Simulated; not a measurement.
The numbers below are computed, except where a source is named.
Species: Am42+. Configuration: [Kr] 4d10 4f7. Level of theory: scalar-relativistic Kohn-Sham, exchange-only LDA, spin-polarised, spherical densities, point nucleus; open shells are filled with parallel spins first (spin-orbit coupling, left out, can overturn this in heavy ions) (a radial shooting solver on a logarithmic mesh with Libxc functionals).

Radial electron density D(r) = 4 pi r^2 rho(r):

| r (bohr) | D(r) (e/bohr) | spin D(r) |
|---|---|---|
| 0.0008561 | 21.74 | -0.000439 |
| 0.001088 | 29.35 | -0.000588 |
| 0.001384 | 39.15 | -0.000774 |
| 0.001759 | 51.39 | -0.00100 |
| 0.002236 | 66.15 | -0.00126 |
| 0.002842 | 83.02 | -0.00155 |
| 0.003613 | 100.9 | -0.00183 |
| 0.004593 | 118.0 | -0.00210 |
| 0.005839 | 131.4 | -0.00233 |
| 0.007423 | 138.2 | -0.00260 |
| 0.009437 | 136.7 | -0.00315 |
| 0.012 | 128.9 | -0.00442 |
| 0.01525 | 121.5 | -0.00700 |
| 0.01939 | 124.5 | -0.0111 |
| 0.02484 | 144.8 | -0.0157 |
| 0.03158 | 173.1 | -0.0151 |
| 0.04015 | 188.1 | 0.00451 |
| 0.05104 | 175.0 | 0.0863 |
| 0.06489 | 152.0 | 0.376 |
| 0.08249 | 154.6 | 1.30 |
| 0.1049 | 176.3 | 3.81 |
| 0.1333 | 164.2 | 9.14 |
| 0.1695 | 115.6 | 17.4 |
| 0.2154 | 96.53 | 25.2 |
| 0.2739 | 108.4 | 26.6 |
| 0.3482 | 86.64 | 19.0 |
| 0.4426 | 37.45 | 8.50 |
| 0.5626 | 7.885 | 2.11 |
| 0.7153 | 0.7151 | 0.246 |
| 0.9093 | 0.02361 | 0.0109 |

D(r) has 4 maxima, at r = 0.00804, 0.0405, 0.113, 0.278 bohr, and minima at 0.0164, 0.0720, 0.209 bohr, inside which lie 1.83, 10.87, 30.19 electrons.

Cost: the calculation behind this took 0.23 s of wall time on one thread (processor not recorded).
